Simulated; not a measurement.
`[CH3][In]([F])[I]` + H–F → `[F][In]([F])[I]` + CH₄ at 600 K and 1 bar (ligand exchange at the In–C bond).

Program: an electronic-structure code. Geometries: PBE0-D4/def2-TZVP. ΔE: electronic, gas phase. CCSD(T)/CBS is the MP2 limit (def2-TZVPP, def2-QZVPP) plus CCSD(T) − MP2 in def2-TZVPP, frozen cores. This one scheme is used for every species. def2 core potentials past Kr. For I, In outer-core shells are correlated without core-valence functions, which leaves a few kJ/mol of doubt a bond.

```json
{"species": "`[CH3][In]([F])[I]`", "CCSD(T)/CBS energy (Eh)": "-626.99744", "H − E (kJ/mol)": "151.9", "S (J/(mol·K))": "458.8"}
{"species": "H–F", "CCSD(T)/CBS energy (Eh)": "-100.39570", "H − E (kJ/mol)": "42.3", "S (J/(mol·K))": "194.0"}
{"species": "`[F][In]([F])[I]`", "CCSD(T)/CBS energy (Eh)": "-686.94930", "H − E (kJ/mol)": "51.8", "S (J/(mol·K))": "402.1"}
{"species": "CH₄", "CCSD(T)/CBS energy (Eh)": "-40.46206", "H − E (kJ/mol)": "140.4", "S (J/(mol·K))": "215.7"}
```

H − E and S are ideal-gas, rigid-rotor, harmonic terms from PBE0-D4/def2-TZVP. 1 Eh = 2625.50 kJ/mol, R = 8.31446 J/(mol·K).

By hand: ΔE, ΔH, ΔS and ΔG.

ΔE = (-686.94930) + (-40.46206) − (-626.99744) − (-100.39570) = -0.01822 Eh = -47.8 kJ/mol. Δ(H − E) = 51.8 + 140.4 − 151.9 − 42.3 = -2.0, so ΔH = -49.8 kJ/mol. ΔS = 402.1 + 215.7 − 458.8 − 194.0 = -35.0 J/(mol·K). ΔG = -49.8 − 600 × (-35.0)/1000 = -28.8 kJ/mol.

By hand: the equilibrium constant, and the temperature at which ΔG would vanish if ΔH and ΔS stayed fixed.

log₁₀ K = −ΔG/(RT ln 10) = 2.5. ΔG = 0 at ΔH/ΔS = 1423 K.

TΔS isn't small against ΔH here. A doubt of 5 kJ/mol in ΔE shifts log₁₀ K by 0.4 here. Modes under 60 cm⁻¹, often nearly free rotors, make the harmonic entropy too high. These are equilibria of isolated gas molecules and say nothing of rates. Largest T1 diagnostic: 0.015 (customary marks: 0.02 for closed shells, 0.045 for open ones).

Wall times of runs on species here (2 to 7 atoms): PBE0-D4/def2-TZVPP single point (4 runs), 0.15 to 2.7 s each; PBE0-D4/def2-TZVP relaxation (4 runs), 0.76 to 29 s each; CCSD(T)/def2-TZVPP single point (4 runs), 0.25 s to 2.8 min each; PBE0-D4/def2-TZVP vibrational analysis (4 runs), 1.2 s to 1.7 min each. They ran on 2 to 4 threads of Intel Xeon Platinum 8488C (where recorded). Some hosts were shared, so the times are rough. The program was a development build.
